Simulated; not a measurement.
C2H3NSi, SMILES `C#C[Si]N` (charge 0, multiplicity 1).

Cartesian coordinates (Å):
```xyz
7

C      2.1271     0.0807     0.1151
C      0.9947    -0.2362    -0.1754
Si    -0.6167    -0.9066    -0.8123
N     -1.6399     0.0330     0.1763
H      3.1197     0.3675     0.3792
H     -2.6426    -0.0505     0.1208
H     -1.3423     0.7122     0.8599
```
Charge 0, spin multiplicity 1.

**Question.** Give the natural occupations of the active orbitals, the CASSCF energy and the corrected energy for frozen-core SC-NEVPT2@CASSCF(2e,2o)/cc-pVTZ // PBE0-D3(BJ)/def2-TZVP.

**Answer.** 
```
Property                    Value
-------------------  ------------
natural occupations    1.94, 0.06
CASSCF energy        -420.8917 Ha
corrected energy     -421.4795 Ha
```
